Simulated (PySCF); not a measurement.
NQR parameters of SMILES [NH2][Sn]([NH2])([NH2])[NH2], H$_{8}$N$_{4}$Sn

Geometry:
```csv
atom,x (Å),y (Å),z (Å)
Sn1,0.002,-0.009,0.000
N2,0.113,0.246,2.019
H3,0.644,-0.492,2.478
H4,-0.802,0.281,2.462
N5,1.960,-0.240,-0.512
H6,2.551,0.486,-0.109
H7,2.112,-0.232,-1.518
N8,-0.897,1.546,-0.959
H9,-0.490,2.447,-0.716
H10,-1.894,1.601,-0.758
N11,-1.170,-1.582,-0.549
H12,-1.309,-1.625,-1.558
H13,-0.790,-2.480,-0.257
```

[PySCF 2.14 with density-fitted X2C routines: field gradients with picture change; PBE0/pcSseg-1 (x2c-TZVPall-2c with s functions decontracted on Sn), spin–orbit X2C-1e with SNSO screening, isolated molecule, finite nuclei, PBE0-D3(BJ)/def2-SVP geometry]

Quadrupole moments (barn): 14N 0.02044.

(1) Give Vzz, the asymmetry η and eQq/h.

(2) What do the heavy atoms' gradients become without picture change?

Answers

(1) 
| nucleus | atoms | Vzz (au) | η | eQq/h (MHz) |
| --- | --- | --- | --- | --- |
| 14N | N2/N5/N8/N11 | -0.865 | 0.24 | -4.15 |

(2) 
```tsv
atoms	with picture change	without
Sn1	-0.242	-0.271
```

Vzz in au. Without picture change the untransformed operator acts on decoupled orbitals, whose amplitude near the nucleus is too large.

The PySCF run behind this (13 atoms in its input) took 86 s (wall time) on one thread of AMD EPYC 7B13, with a peak memory of 1.4 GiB. The host was shared with other jobs.
